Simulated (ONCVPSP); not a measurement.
## How hard is this cerium ONCV potential?

cerium (Ce), optimised norm-conserving Vanderbilt (ONCV), made with ONCVPSP 4.0.1 (PBE, fully relativistic). Core [Kr] 4d10, reference 4f1 5s2 5p6 (charge +3). Waves: 5s: rc 1.80 bohr, ncon 3, nbas 6, qcut 3.2 1/bohr, 2 projectors, debl 1 Ha; 5p: rc 2.60 bohr, ncon 4, nbas 9, qcut 5.5 1/bohr, 3 projectors, debl 3.2 Ha; d scattering state at 0.07 Ha: rc 2.25 bohr, ncon 4, nbas 8, qcut 5.1 1/bohr, 2 projectors, debl 3.3 Ha; 4f: rc 1.45 bohr, ncon 4, nbas 9, qcut 13.7 1/bohr, 2 projectors, debl 2.1 Ha. Local part: polynomial inside 1.20 bohr (lpopt 1, dvloc0 0 Ha). Core correction: Teter function, fcfact 3, rcfact 1.75.

Open shells are filled in proportion to 2j + 1.

In the s channel the program set the typed energies aside and used -2.337, 0.250 Ha. In the p channel the program set the typed energies aside and used -1.654, 0.050, 3.250 Ha (j = l + 1/2; the other j can differ). In the d channel the program set the typed energies aside and used 0.050, 3.350 Ha (j = l + 1/2; the other j can differ).

Question: For each optimised wave give the share of its norm inside rc, the residual kinetic energy above qcut (Ha) and the cutoffs (Ha) for errors of 10, 1, 0.1 and 0.01 mHa per electron.

Answer:

| wave | norm inside rc | residual KE | 10 mHa | 1 mHa | 0.1 mHa | 0.01 mHa |
| --- | --- | --- | --- | --- | --- | --- |
| 5s | 0.753 | 2.6e-02 | 12.0 | 29.6 | 61.8 | not reached |
| s projector 2 | 0.041 | 2.0e-02 | 6.3 | 17.2 | 33.4 | 39.9 |
| 5p j=3/2 | 0.921 | 1.6e-07 | 3.8 | 7.4 | 10.6 | 12.6 |
| p projector 2 j=3/2 | 0.102 | 1.5e-06 | 3.8 | 8.1 | 11.4 | 13.6 |
| p projector 3 j=3/2 | 0.076 | 1.2e-04 | 8.6 | 11.8 | 16.0 | 43.5 |
| 5p j=1/2 | 0.939 | 1.1e-07 | 4.2 | 5.6 | 9.9 | 12.1 |
| p projector 2 j=1/2 | 0.114 | 1.5e-06 | 4.1 | 5.8 | 11.2 | 13.5 |
| p projector 3 j=1/2 | 0.079 | 1.1e-04 | 7.9 | 11.5 | 15.8 | 44.2 |
| d projector 1 j=5/2 | 0.076 | 8.6e-06 | 4.6 | 6.3 | 7.7 | 12.8 |
| d projector 2 j=5/2 | 0.087 | 1.8e-04 | 8.0 | 10.0 | 14.4 | 54.6 |
| d projector 1 j=3/2 | 0.518 | 7.2e-06 | 5.0 | 6.5 | 7.8 | 12.3 |
| d projector 2 j=3/2 | 0.089 | 1.5e-04 | 8.1 | 9.8 | 14.1 | 53.5 |
| 4f j=7/2 | 0.799 | 5.4e-08 | 58.9 | 68.8 | 76.5 | 82.8 |
| f projector 2 j=7/2 | 0.054 | 1.3e-07 | 54.4 | 66.7 | 75.9 | 83.4 |
| 4f j=5/2 | 0.804 | 5.6e-08 | 59.1 | 68.9 | 76.6 | 82.9 |
| f projector 2 j=5/2 | 0.054 | 1.4e-07 | 54.5 | 66.8 | 76.0 | 83.4 |

The occupied waves need 69 Ha and 77 Ha for 1 and 0.1 mHa. Note: no bound ghost flagged; GHOST(+) flagged for s at 2.55 eV, p3/2 at 165.2 eV, p1/2 at 168.7 eV.

Run time: the ONCVPSP run behind this needed 8.9 s of wall time on one thread (processor not recorded).
